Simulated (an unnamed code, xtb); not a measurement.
## CH7BrGeSi: 6 structures ranked

6 gas-phase structures of CH7BrGeSi, found in a search over its isomers (lower ones may exist). Each was relaxed with GFN2-xTB; where two conformers were screened, the lower at r2SCAN-D4/def2-SVP is listed:

A. `C[Si@H]([GeH3])Br`, a singlet
B. `C[SiH2][GeH2][Br]`, a singlet
C. `[GeH3][CH2][SiH2]Br`, a singlet
D. `[CH3][Ge@H]([SiH3])[Br]`, a singlet
E. `[CH3][GeH2][SiH2]Br`, a singlet
F. `[SiH3][CH2][GeH2][Br]`, a singlet

Task: Make a reasoned guess at their ranking by r2SCAN-D4/def2-SVP single-point energy.

Result: Calculated order at r2SCAN-D4/def2-SVP: A (0.000), B (0.122), D (0.196), E (0.210), C (0.316), F (0.399) eV. Less than 1 kcal/mol parts D and E, so the order within that pair means little.

Energies above the lowest of each column, in eV; the last columns are at B3LYP/6-31G* geometries and were run for some of them only (a dash: not run or not comparable):

```
structure  GFN2-xTB  HF/STO-3G  r2SCAN-D4/def2-SVP  B3LYP/6-31G*  CCSD(T)/def2-SVP + ΔMP2/def2-TZVPP
        A     0.425      0.000               0.000         0.000                               0.000
        B     0.070      0.195               0.122         0.044                               0.141
        D     0.000      0.243               0.196         0.099                               0.158
        E     0.283      0.201               0.210         0.184                                   –
        C     0.601      0.421               0.316             –                                   –
        F     0.346      0.513               0.399             –                                   –
```

CCSD(T)/def2-SVP + ΔMP2/def2-TZVPP puts A lowest of those it was run on; GFN2-xTB picks D. Flexible structures stand in one conformer each, not always the lowest. Frequencies (B3LYP/6-31G*) were run for A, B, D alone. ΔMP2 is the change of the MP2 energy from the smaller to the larger basis.

Over these structures GFN2-xTB departs from r2SCAN-D4/def2-SVP by 0.183 eV on average once a common shift is removed. The r2SCAN-D4/def2-SVP energy: about 3.3 s on a shared host (unnamed code, xtb 6.7.1 (Pople sets with spherical d functions)).

Hardware for the timed runs behind this: 2 threads of Arm Neoverse V2. The machines were shared, and the unnamed code was a development build.
